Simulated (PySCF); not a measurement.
Someone meant to run CAMB3LYP/STO-3G run with PySCF on carbon tetrabromide (CBr₄), singlet, at a GFN2-xTB geometry.

Input for PySCF:
```python
from pyscf import gto, scf, dft

mol = gto.M(
    atom='''
Br    1.889857   -0.406574   -0.169429
C    -0.000000    0.000000    0.000000
Br   -0.297246    1.874345   -0.405025
Br   -0.581087   -0.369803    1.814153
Br   -1.011524   -1.097968   -1.239699
''',
    basis='stto-3g',
    charge=0,
    spin=0,
    verbose=4,
)

mf = dft.RKS(mol)
mf.xc = 'camb3lyp'
mf.kernel()
mf.analyze()
```

The log (banner, timings and long lists left out):

```
Traceback (most recent call last):
  File "site-packages/pyscf/gto/basis/__init__.py", line 695, in load
  File "site-packages/basis_set_exchange/api.py", line 213, in get_basis
  File "site-packages/basis_set_exchange/api.py", line 84, in _get_basis_metadata
KeyError: 'Basis set stto-3g does not exist'

During handling of the above exception, another exception occurred:

Traceback (most recent call last):
  File "input.py", line 3, in <module>
  File "site-packages/pyscf/gto/mole.py", line 119, in M
  File "site-packages/pyscf/gto/mole.py", line 2563, in build
  File "site-packages/pyscf/gto/mole.py", line 458, in format_basis
  File "site-packages/pyscf/gto/mole.py", line 493, in converter
  File "site-packages/pyscf/gto/mole.py", line 486, in load
  File "site-packages/pyscf/gto/basis/__init__.py", line 698, in load
pyscf.lib.exceptions.BasisNotFoundError: stto-3g
```

### Question
Diagnose this run.

### Answer
The basis name is misspelt as stto-3g. The program stops before any SCF cycle: `pyscf.lib.exceptions.BasisNotFoundError: stto-3g`. Mend: type STO-3G.
```diff
 ''',
-    basis='stto-3g',
+    basis='sto-3g',
     charge=0,
```
The mended run converges to -10221.90872 Eh.
